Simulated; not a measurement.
Values are calculated unless marked as measured or tabulated.
Question: All-electron atom: Fl I in [Rn] 5f14 6d9.75 7s2 7p2 7d0.25 (fractional occupations, a model configuration). Level of theory: scalar-relativistic Kohn-Sham, PBEsol, spin-polarised, spherical densities, point nucleus; open shells are filled with parallel spins first (spin-orbit coupling, left out, can overturn this in heavy ions) (a radial shooting solver on a logarithmic mesh with Libxc functionals). Some entries of the table are withheld. Estimate them.

orbital,occ.,eigenvalue (eV),<r^2> (bohr^2)
1s up,1,-203852.9,0.0001292
1s down,1,-203852.9,0.0001292
2s up,1,-41915.51,0.001878
2s down,1,-41915.49,0.001878
2p up,3,-30720.00,0.002036
2p down,3,-30719.98,0.002036
3s up,1,-11276.40,0.01233
3s down,1,-11276.39,0.01233
3p up,3,-8306.262,0.01527
3p down,3,-8306.249,0.01527
3d up,5,-6639.396,0.01310
3d down,5,-6639.382,0.01310
4s up,1,-3253.136,0.05513
4s down,1,-3253.117,0.05513
4p up,3,-2296.521,0.07164
4p down,3,-2296.503,0.07164
4d up,5,-1663.086,0.07738
4d down,5,-1663.066,0.07738
4f up,7,-1083.794,0.06960
4f down,7,-1083.775,0.06960
5s up,1,-863.2633,0.2112
5s down,1,-863.2249,0.2112
5p up,3,-544.1753,0.2899
5p down,3,-544.1399,0.2899
5d up,5,-311.8622,0.3704
5d down,5,-311.8217,0.3704
6s up,1,-167.3455,0.8560
6s down,1,-167.2325,0.8558
5f up,7,-100.5039,0.5244
5f down,7,-100.4430,0.5242
6p up,3,(1),1.365
6p down,3,(2),1.363
6d up,5,-19.2838,2.738
6d down,4.75,-18.9015,2.678
7s up,1,-17.9469,5.144
7s down,1,-17.0891,5.006
7p up,2,-4.9595,13.00
7d up,0.25,-0.2962,412.6

Answer: 
(1) 6p up eigenvalue (eV): -79.7254
(2) 6p down eigenvalue (eV): -79.5658

The run behind this took 1.1 s of wall time on one thread of Intel Xeon Platinum 8488C. The host was shared with other jobs.
